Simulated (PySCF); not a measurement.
C2H8ClInO3, singlet, at a GFN2-xTB geometry (such geometries of metal compounds can be far from the true shape) (all electrons, no relativity); CASSCF(6,6)/STO-3G (PySCF).

PySCF was given this input:
```python
from pyscf import gto, scf, mcscf, mp
import numpy

mol = gto.Mole()
mol.atom = '''
    In   -0.453403   -0.323665    0.365566
    Cl    0.085823    1.633547    1.435498
    O     0.294435   -1.987532    1.073403
    H     0.757057   -1.850388    1.897903
    O    -2.015299   -0.574273   -0.767698
    H    -2.164969   -1.518111   -0.829107
    C     2.405116    0.006752   -1.343512
    O     1.009760    0.066778   -1.549581
    C     0.609866    1.179142   -2.324425
    H     2.769116    0.897974   -0.820182
    H     2.592525   -0.877246   -0.734852
    H     2.923191   -0.089735   -2.304248
    H     1.034587    1.107981   -3.331681
    H     0.923294    2.119853   -1.859577
    H    -0.478096    1.143780   -2.375836
'''
mol.basis = 'sto-3g'
mol.charge = 0
mol.spin = 0
mol.verbose = 4
mol.build()

mf = scf.RHF(mol)
mf.kernel()
mc = mcscf.CASSCF(mf, 6, 6)
mc.fix_spin_(ss=0.0)
noons, natorbs = mcscf.addons.make_natural_orbitals(mp.MP2(mf).run())
mc.kernel(natorbs)
occ = numpy.linalg.eigvalsh(mc.fcisolver.make_rdm1(mc.ci, mc.ncas, mc.nelecas))[::-1]
ss = mc.fcisolver.spin_square(mc.ci, mc.ncas, mc.nelecas)[0]
print('natural occupations', occ.round(4), ' <S^2>', round(ss, 4))
```

The log (banner, timings and long lists left out):

```
PySCF version 2.14.0

[INPUT] verbose = 4
[INPUT] num. atoms = 15
[INPUT] num. electrons = 110
[INPUT] charge = 0
[INPUT] spin (= nelec alpha-beta = 2S) = 0
[INPUT] symmetry False subgroup None
[INPUT] Mole.unit = angstrom
[INPUT] Symbol           X                Y                Z      unit          X                Y                Z       unit  Magmom
[...]
nuclear repulsion = 922.226261019381
number of shells = 39
number of NR pGTOs = 207
number of NR cGTOs = 69
basis = sto-3g
ecp = {}

******** <class 'pyscf.scf.hf.RHF'> ********
method = RHF
initial guess = minao
damping factor = 0
level_shift factor = 0
DIIS = <class 'pyscf.scf.diis.CDIIS'>
diis_start_cycle = 1
diis_space = 8
diis_damp = 0
SCF conv_tol = 1e-09
SCF conv_tol_grad = None
SCF max_cycles = 50
direct_scf = True
direct_scf_tol = 1e-13
Set gradient conv threshold to 3.16228e-05
Initial guess from minao.
init E= -6423.19016152172
[...]
cycle= 1 E= -6438.3648477571  delta_E= -15.2  |g|= 0.735  |ddm|= 4.58
[...]
cycle= 2 E= -6438.5693715665  delta_E= -0.205  |g|= 0.182  |ddm|= 1.26
[...]
cycle= 3 E= -6438.5838875485  delta_E= -0.0145  |g|= 0.0464  |ddm|= 0.34
[...]
cycle= 4 E= -6438.58512847587  delta_E= -0.00124  |g|= 0.00765  |ddm|= 0.104
[...]
cycle= 5 E= -6438.58517511725  delta_E= -4.66e-05  |g|= 0.00156  |ddm|= 0.0228
[...]
cycle= 6 E= -6438.5851772279  delta_E= -2.11e-06  |g|= 0.000405  |ddm|= 0.00493
[...]
cycle= 7 E= -6438.58517736539  delta_E= -1.37e-07  |g|= 0.000123  |ddm|= 0.00125
[...]
cycle= 8 E= -6438.58517738164  delta_E= -1.63e-08  |g|= 3.86e-05  |ddm|= 0.000459
[...]
cycle= 9 E= -6438.58517738351  delta_E= -1.87e-09  |g|= 9.83e-06  |ddm|= 0.000173
[...]
cycle= 10 E= -6438.58517738362  delta_E= -1.14e-10  |g|= 2.38e-06  |ddm|= 4.35e-05
[...]
Extra cycle  E= -6438.58517738362  delta_E= 6.37e-12  |g|= 1.08e-06  |ddm|= 5.92e-06
converged SCF energy = -6438.58517738362

******** <class 'pyscf.mp.mp2.RMP2'> ********
nocc = 55, nmo = 69
E(RMP2) = -6438.8313723244  E_corr = -0.246194940786992
E(SCS-RMP2) = -6438.85108708514  E_corr = -0.265909701524922
E_corr(same-spin) = -0.0340664162532324
E_corr(oppo-spin) = -0.21212852453376

******** <class 'pyscf.mcscf.mc1step.CASSCF'> ********
CAS (3e+3e, 6o), ncore = 52, nvir = 11
max_cycle_macro = 50
max_cycle_micro = 4
conv_tol = 1e-07
conv_tol_grad = None
orbital rotation max_stepsize = 0.02
orbital rotation threshold for CI restart = 0.01
augmented hessian ah_max_cycle = 30
augmented hessian ah_conv_tol = 1e-12
[...]
CASCI E = -6438.61051609927  S^2 = 0.0000000
[...]
macro iter  15 ( 21 JK    4 micro), CASSCF E = -6438.64175746116  dE = -8.18387889e-06  S^2 = 0.0000000
               |grad[o]|=0.00626  |grad[c]|=0.00231  |ddm|=0.00432  |maxRot[o]|=0.0202
macro iter  16 ( 21 JK    4 micro), CASSCF E = -6438.64173178416  dE =  2.56770008e-05  S^2 = 0.0000000
               |grad[o]|=0.00575  |grad[c]|=0.00249  |ddm|=0.00128  |maxRot[o]|=0.0275
macro iter  17 ( 20 JK    4 micro), CASSCF E = -6438.64216894585  dE = -4.37161683e-04  S^2 = 0.0000000
               |grad[o]|=0.00582  |grad[c]|=0.00165  |ddm|=0.00284  |maxRot[o]|=0.0384
macro iter  18 ( 16 JK    4 micro), CASSCF E = -6438.64267030729  dE = -5.01361446e-04  S^2 = 0.0000000
               |grad[o]|=0.00452  |grad[c]|=0.0105  |ddm|=0.00733  |maxRot[o]|=0.0705
macro iter  19 ( 20 JK    4 micro), CASSCF E = -6438.64267728776  dE = -6.98047006e-06  S^2 = 0.0000000
               |grad[o]|=0.00274  |grad[c]|=0.00227  |ddm|=0.000807  |maxRot[o]|=0.0493
macro iter  20 ( 17 JK    4 micro), CASSCF E = -6438.64277424766  dE = -9.69598996e-05  S^2 = 0.0000000
               |grad[o]|=0.00246  |grad[c]|=0.00105  |ddm|=0.000844  |maxRot[o]|=0.0177
macro iter  21 ( 16 JK    4 micro), CASSCF E = -6438.64284871540  dE = -7.44677345e-05  S^2 = 0.0000000
               |grad[o]|=0.00176  |grad[c]|=0.000621  |ddm|=0.000505  |maxRot[o]|=0.0205
macro iter  22 ( 11 JK    4 micro), CASSCF E = -6438.64286649909  dE = -1.77836901e-05  S^2 = 0.0000000
               |grad[o]|=0.00094  |grad[c]|=0.000407  |ddm|=0.000371  |maxRot[o]|=0.00867
macro iter  23 (  7 JK    3 micro), CASSCF E = -6438.64287850150  dE = -1.20024097e-05  S^2 = 0.0000000
               |grad[o]|=0.000609  |grad[c]|=0.000141  |ddm|=0.000225  |maxRot[o]|=0.0134
macro iter  24 (  3 JK    1 micro), CASSCF E = -6438.64287876476  dE = -2.63263246e-07  S^2 = 0.0000000
               |grad[o]|=9.41e-05  |grad[c]|=5.34e-05  |ddm|=5.74e-05  |maxRot[o]|=0.00229
macro iter  25 (  1 JK    1 micro), CASSCF E = -6438.64287876483  dE = -7.09405867e-11  S^2 = 0.0000000
               |grad[o]|=2.44e-05  |grad[c]|=1.03e-05  |ddm|=7.55e-06  |maxRot[o]|=    0
1-step CASSCF converged in  25 macro (438 JK  92 micro) steps
CASSCF canonicalization
Density matrix diagonal elements [1.97691438 1.97511645 1.97178067 0.02920813 0.02448903 0.02249133]
CASSCF energy = -6438.64287876483
CASCI E = -6438.64287876483  E(CI) = -9.07205821849038  S^2 = 0.0000000
natural occupations [1.9781 1.9751 1.972  0.0279 0.0244 0.0225]  <S^2> 0.0
```
